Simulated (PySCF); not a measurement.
Isomers of C8H14Ge. Theory: PBE0-D3(BJ)/def2-SVP geometry optimisation, gas phase (PySCF). Energies are electronic, without zero-point or thermal terms, for one conformer each. No frequencies were run at this level. Point groups hold within 0.08 Å.

Question: Order them by energy at this level, lowest first, and give relative energies in kcal/mol.
A. `[CH:1]#[C:2][Ge@@H:3]1[CH2:4][CH2:5][CH2:6][C@@H:7]([CH3:8])[CH2:9]1` with C2–Ge3–C4–C5 -159°, Ge3–C4–C5–C6 54°, C4–C5–C6–C7 -67°, C5–C6–C7–C8 -61°
B. `[CH:1]1=[C:2]([CH:3]2[CH2:4][CH2:5][CH2:6]2)[CH2:7][GeH2:8][CH2:9]1` with C1–C2–C3–C4 -11°, C2–C3–C4–C5 -143°, C3–C4–C5–C6 20°, C4–C5–C6–C3 -19°, C1–C2–C7–Ge8 3°
C. `[CH3:1][C:2]#[C:3][CH:4]1[CH2:5][CH2:6][GeH2:7][CH2:8][CH2:9]1` with C3–C4–C5–C6 -170°, C4–C5–C6–Ge7 -56°, C5–C6–Ge7–C8 43°, C6–Ge7–C8–C9 -43°

Answer: B (0.0), A (11.9), C (12.3).

As drawn, the lowest has a four-membered ring and a C=C bond outside aromatic rings, which the highest lacks; the highest has a C≡C bond, which the lowest lacks. Neighbours under 2.5 kcal/mol apart (C#[C][Ge@@H]1[CH2]CC[C@@H](C)[CH2]1 and CC#CC1C[CH2][GeH2][CH2]C1) can change places with a better method, another conformer or zero-point energy.

```
                             SMILES       E (Eh)  E rel (kcal/mol)  dipole (D)  point group       A, B, C (MHz)
      C1=C(C2CCC2)[CH2][GeH2][CH2]1  -2389.13967               0.0        0.56           C1  3316, 536.4, 484.0
C#[C][Ge@@H]1[CH2]CC[C@@H](C)[CH2]1  -2389.12071              11.9        1.02           C1  2276, 819.5, 713.2
          CC#CC1C[CH2][GeH2][CH2]C1  -2389.12007              12.3        0.76            –  3329, 469.0, 427.7
```

How do the relative energies change in single points at PBE0/pcSseg-1 (no added dispersion term) on the same geometries?

| SMILES | PBE0-D3(BJ)/def2-SVP (kcal/mol) | PBE0/pcSseg-1 (kcal/mol) | shift |
| --- | --- | --- | --- |
| C1=C(C2CCC2)[CH2][GeH2][CH2]1 | 0.0 | 0.0 | 0.0 |
| C#[C][Ge@@H]1[CH2]CC[C@@H](C)[CH2]1 | 11.9 | 9.0 | -2.9 |
| CC#CC1C[CH2][GeH2][CH2]C1 | 12.3 | 10.3 | -2.0 |

Each column counts from its own lowest isomer. The order is unchanged; the largest shift is 2.9 kcal/mol.

Wall time of the runs with 23 atoms in the input: PBE0/pcSseg-1 NMR shielding (3 runs), 68 s to 1.7 min each; PBE0-D3(BJ)/def2-SVP geometry optimisation (3 runs), 4.2 to 5.6 min each. They ran on one thread of various Arm Neoverse and Intel Xeon processors. Each time covers all that its run computed. The hosts were shared with other jobs, which can slow a run.
